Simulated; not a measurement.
# Ligand exchange: SiH(CH3)Cl2 + Si3H6O2 → Si(CH3)(SiH3)Cl2 + Si2H4O2

Species: SiH(CH3)Cl2 (methyldichlorosilane), singlet; Si3H6O2 `[SiH3]O[Si]O[SiH3]`, singlet; Si(CH3)(SiH3)Cl2, singlet; Si2H4O2 `O[Si]O[SiH3]`, singlet. The partners trade H for SiH3: Si–H and O–SiH3 bonds give way to Si–SiH3 and O–H.

Shapes, held fixed at every level: PBE0-D4/def2-TZVP. Flexible molecules stand in one conformer, not always the lowest. Programs: an electronic-structure code. The zero-point and thermal change to 298 K, harmonic and unscaled (PBE0-D4/def2-TZVP), is +2.9 kJ/mol.

| level | kind | ΔH(298 K) (kJ/mol) | less CCSD(T)/CBS estimate |
| --- | --- | --- | --- |
| r2SCAN-D4/def2-TZVPP | meta-GGA | +91.4 | -6.4 |
| B3LYP-D4/def2-TZVPP | global hybrid | +96.0 | -1.8 |
| r2SCAN0-D4/def2-TZVPP | global hybrid | +95.2 | -2.6 |
| wB97M-V/def2-TZVPP | range-separated hybrid | +98.2 | +0.4 |
| MP2/def2-SVP | perturbation theory | +98.4 | +0.6 |
| CCSD/def2-SVP | coupled cluster or CI | +96.4 | -1.4 |
| CCSD/def2-TZVPP | coupled cluster or CI | +103.0 | +5.2 |
| CCSD(T)/CBS estimate | coupled cluster or CI | +97.8 | 0.0 |

The highest level, CCSD(T)/CBS estimate, gives ΔH(298 K) = +97.8 kJ/mol; the levels span +91.4 to +103.0. The column of differences is taken from that level and isn't an error. No measured value is set beside it here. The CBS estimate extrapolates MP2 from def2-TZVPP and def2-QZVPP and adds CCSD(T) − MP2 in the triple-zeta set, cores frozen.

Timing: 28 of the runs behind this (inputs of 8 to 11 atoms) took 2.9 s to 3.5 min of wall time each (median 6.3 s), on 2 to 4 threads of AMD EPYC 7R13 or Intel Xeon Platinum 8488C (where recorded), plus one NVIDIA H100 GPU for one of the runs. Some hosts and some GPUs were shared with other jobs. The program was a development build.
